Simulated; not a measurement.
What each rung costs, and what it gives

Saddle point of C$_{2}$H$_{7}$InO, closed shell (CH₃InO ([CH3][O][In]) + CH₄ → CH₃In ([CH3][In]) + CH₄O ([CH3][OH]); bonds formed: In1–C5, O2–H4; bonds broken: In1–O2, H4–C5), PBE0-D4/def2-TZVP structure:

In1  (-1.135, -1.881, 0.209)
O2  (0.035, -0.325, -1.008)
C3  (1.421, -0.168, -1.139)
H4  (-0.449, 0.155, -0.051)
C5  (-1.218, 0.456, 1.159)
H6  (1.911, -0.007, -0.168)
H7  (1.654, 0.691, -1.778)
H8  (1.869, -1.057, -1.597)
H9  (-0.858, 1.491, 1.068)
H10  (-2.312, 0.521, 1.146)
H11  (-0.917, 0.123, 2.160)
(Å)

Barriers are electronic and count from the start structure reached by relaxing down the imaginary mode.

Basis: as named in each row; cores frozen in the correlated methods. Filled d shells of the heavier atoms are correlated. Core potentials replace the inner electrons of the atoms past krypton. The def2 sets are not built for correlating such inner shells, so the correlated values are less sure here. B3LYP uses VWN-RPA correlation. Extrapolation: Hartree–Fock as exp(−7.88 √X), correlation as X^−2.97.

Times are rough, for one single point on 8 threads of a shared host (Arm Neoverse V1).

The estimate by CCSD(T) at an estimated basis limit (MP2 extrapolated from triple and quadruple zeta, plus CCSD(T) − MP2 in triple zeta) is 1.531 eV.

```
      method       basis  time (s)  barrier (eV)  method less estimate
       SPW92    def2-SVP   under 1         0.869                -0.662
      PBE-D4    def2-SVP   under 1         1.224                -0.307
     PBE0-D4    def2-SVP   under 1         1.321                -0.210
       SPW92  def2-TZVPP   under 1         0.972                -0.559
      PBE-D4  def2-TZVPP         1         1.310                -0.221
     BLYP-D4  def2-TZVPP         1         1.521                -0.010
    B3LYP-D4  def2-TZVPP         1         1.569                 0.038
    BHLYP-D4  def2-TZVPP         1         1.698                 0.167
     PBE0-D4  def2-TZVPP         2         1.399                -0.132
CAM-B3LYP-D4  def2-TZVPP         2         1.584                 0.053
     wB97M-V    def2-SVP         2         1.384                -0.147
   r2SCAN-D4  def2-TZVPP         2         1.387                -0.144
  r2SCAN0-D4  def2-TZVPP         2         1.448                -0.083
      B2PLYP  def2-TZVPP         3         1.578                 0.047
    PBE-QIDH  def2-TZVPP         3         1.462                -0.069
     CCSD(T)    def2-SVP         4         1.608                 0.077
     wB97X-V  def2-TZVPP         4         1.552                 0.021
  RPA on PBE  def2-TZVPP         4         1.524                -0.007
     wB97M-V  def2-TZVPP         5         1.501                -0.030
      B97M-V  def2-TZVPP         6         1.588                 0.057
         MP2  def2-QZVPP        12         1.468                -0.063
     CCSD(T)  def2-TZVPP        98         1.520                -0.011
```

All methods are single points on the PBE0-D4 structures.

No T1 diagnostic of these runs exceeds 0.017.

Labels in which every atom is bracketed show which atoms are joined, not bond orders.
